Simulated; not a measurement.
Born–Oppenheimer molecular dynamics of C₃H₁₀AlF (15 atoms, charge 0, multiplicity 1). It starts at the highest image of a converged band. Of that band: Neighbouring images differ by up to 1.4 eV, so the band resolves the path poorly. A vibrational analysis at the climbing image gives one clearly imaginary mode, 719i cm⁻¹: a first-order saddle point.

Method: UKS BHLYP-D4/def2-SVP.

```json
{
  "ensemble": "NVE (velocity Verlet)",
  "time step": "0.5 fs",
  "steps asked": "200",
  "starting velocities drawn for": "100 K",
  "seed": "3679"
}
```

First frame:

```xyz
15
Properties=species:S:1:pos:R:3
Al 0.258 0.043 -0.125
F 1.196 -1.499 0.594
C 0.004 -0.226 -2.037
C 1.007 1.659 0.665
H 0.209 -1.493 0.955
C -1.219 -0.850 1.050
H 0.909 0.005 -2.609
H -0.787 0.428 -2.425
H -0.283 -1.255 -2.276
H 1.225 1.536 1.731
H 1.936 1.966 0.172
H 0.310 2.501 0.573
H -2.036 -0.962 0.329
H -1.484 -0.068 1.770
H -1.245 -1.785 1.632
```

Problem. How far do the bonds stretch over the last three quarters of this one trajectory? (Pairs bonded in most of those frames.)

Solution. 
```json
{"bond": "Al1–C3", "mean (Å)": "1.963", "spread (Å)": "0.017", "shortest": "1.93", "longest": "1.98"}
{"bond": "Al1–C4", "mean (Å)": "1.957", "spread (Å)": "0.016", "shortest": "1.93", "longest": "1.99"}
{"bond": "Al1–C6", "mean (Å)": "1.987", "spread (Å)": "0.019", "shortest": "1.96", "longest": "2.04"}
{"bond": "F2–H5", "mean (Å)": "0.927", "spread (Å)": "0.014", "shortest": "0.91", "longest": "0.96"}
{"bond": "C3–H7", "mean (Å)": "1.096", "spread (Å)": "0.007", "shortest": "1.09", "longest": "1.11"}
{"bond": "C3–H8", "mean (Å)": "1.098", "spread (Å)": "0.002", "shortest": "1.09", "longest": "1.10"}
{"bond": "C3–H9", "mean (Å)": "1.096", "spread (Å)": "0.003", "shortest": "1.09", "longest": "1.10"}
{"bond": "C4–H10", "mean (Å)": "1.096", "spread (Å)": "0.004", "shortest": "1.09", "longest": "1.10"}
{"bond": "C4–H11", "mean (Å)": "1.095", "spread (Å)": "0.004", "shortest": "1.09", "longest": "1.10"}
{"bond": "C4–H12", "mean (Å)": "1.100", "spread (Å)": "0.006", "shortest": "1.09", "longest": "1.11"}
{"bond": "C6–H13", "mean (Å)": "1.097", "spread (Å)": "0.008", "shortest": "1.08", "longest": "1.11"}
{"bond": "C6–H14", "mean (Å)": "1.097", "spread (Å)": "0.017", "shortest": "1.07", "longest": "1.12"}
{"bond": "C6–H15", "mean (Å)": "1.103", "spread (Å)": "0.010", "shortest": "1.08", "longest": "1.12"}
```

Mean temperature of the second half: 89 K. The conserved energy stayed within 0.043 meV per atom of its start (net change 0.024 meV per atom), so the integration is sound. A run of 0.1 ps of so small a system gives no equilibrium averages. The orbitals stay closed-shell, which can raise the energy where a bond breaks towards radicals; this wasn't checked here.

Time of the run: 16 min on 4 threads of Arm Neoverse N1 (shared host), peak memory 0.41 GiB.
